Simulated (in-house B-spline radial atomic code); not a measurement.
Whole-atom quantities along the 51-electron series, configuration [Kr] 4d10 4f5. Computed with a radial B-spline atomic code at the basis-set limit: non-relativistic Hartree-Fock, average of the configuration, point nuclei.

For ions that NIST doesn't list, the configuration is carried over from the isoelectronic series.

This level leaves out relativity, spin-orbit splitting included, which matters for heavy ions.

```json
{"ion": "Db54+", "Z": "105", "E/Z² (Eh)": "-3.0045", "Σ<r²> (bohr²)": "2.3346", "n(0)/Z³ (bohr⁻³)": "0.72437", "Lamb diamagnetic shielding (ppm)": "12388", "repulsion over attraction": "0.095942"}
{"ion": "Sg55+", "Z": "106", "E/Z² (Eh)": "-3.0105", "Σ<r²> (bohr²)": "2.2757", "n(0)/Z³ (bohr⁻³)": "0.72458", "Lamb diamagnetic shielding (ppm)": "12520.1", "repulsion over attraction": "0.095152"}
{"ion": "Bh56+", "Z": "107", "E/Z² (Eh)": "-3.0164", "Σ<r²> (bohr²)": "2.219", "n(0)/Z³ (bohr⁻³)": "0.72479", "Lamb diamagnetic shielding (ppm)": "12652.2", "repulsion over attraction": "0.094374"}
{"ion": "Hs57+", "Z": "108", "E/Z² (Eh)": "-3.0222", "Σ<r²> (bohr²)": "2.1645", "n(0)/Z³ (bohr⁻³)": "0.725", "Lamb diamagnetic shielding (ppm)": "12784.3", "repulsion over attraction": "0.093608"}
{"ion": "Mt58+", "Z": "109", "E/Z² (Eh)": "-3.028", "Σ<r²> (bohr²)": "2.1119", "n(0)/Z³ (bohr⁻³)": "0.7252", "Lamb diamagnetic shielding (ppm)": "12916.4", "repulsion over attraction": "0.092853"}
{"ion": "Ds59+", "Z": "110", "E/Z² (Eh)": "-3.0336", "Σ<r²> (bohr²)": "2.0613", "n(0)/Z³ (bohr⁻³)": "0.72539", "Lamb diamagnetic shielding (ppm)": "13048.5", "repulsion over attraction": "0.09211"}
{"ion": "Rg60+", "Z": "111", "E/Z² (Eh)": "-3.0392", "Σ<r²> (bohr²)": "2.0125", "n(0)/Z³ (bohr⁻³)": "0.72559", "Lamb diamagnetic shielding (ppm)": "13180.6", "repulsion over attraction": "0.091378"}
{"ion": "Cn61+", "Z": "112", "E/Z² (Eh)": "-3.0446", "Σ<r²> (bohr²)": "1.9655", "n(0)/Z³ (bohr⁻³)": "0.72578", "Lamb diamagnetic shielding (ppm)": "13312.7", "repulsion over attraction": "0.090657"}
{"ion": "Fl63+", "Z": "114", "E/Z² (Eh)": "-3.0553", "Σ<r²> (bohr²)": "1.8763", "n(0)/Z³ (bohr⁻³)": "0.72615", "Lamb diamagnetic shielding (ppm)": "13576.8", "repulsion over attraction": "0.089248"}
{"ion": "Mc64+", "Z": "115", "E/Z² (Eh)": "-3.0605", "Σ<r²> (bohr²)": "1.8339", "n(0)/Z³ (bohr⁻³)": "0.72634", "Lamb diamagnetic shielding (ppm)": "13708.9", "repulsion over attraction": "0.088558"}
{"ion": "Lv65+", "Z": "116", "E/Z² (Eh)": "-3.0657", "Σ<r²> (bohr²)": "1.793", "n(0)/Z³ (bohr⁻³)": "0.72652", "Lamb diamagnetic shielding (ppm)": "13841", "repulsion over attraction": "0.087879"}
{"ion": "Ts66+", "Z": "117", "E/Z² (Eh)": "-3.0707", "Σ<r²> (bohr²)": "1.7535", "n(0)/Z³ (bohr⁻³)": "0.72669", "Lamb diamagnetic shielding (ppm)": "13973.1", "repulsion over attraction": "0.08721"}
{"ion": "Og67+", "Z": "118", "E/Z² (Eh)": "-3.0757", "Σ<r²> (bohr²)": "1.7153", "n(0)/Z³ (bohr⁻³)": "0.72687", "Lamb diamagnetic shielding (ppm)": "14105.2", "repulsion over attraction": "0.08655"}
```

Q: With what power of Z does the column «Σ<r²> (bohr²)» change over this range?

A: A fit of the logarithm of its size against log Z from Z = 105 to 118 has slope -2.64. Unscreened non-relativistic hydrogenic orbitals would give -2.

Time and hardware: 13 timed runs behind this needed 0.05 to 0.09 s of wall time each (median 0.09 s), on one thread (processor not recorded).
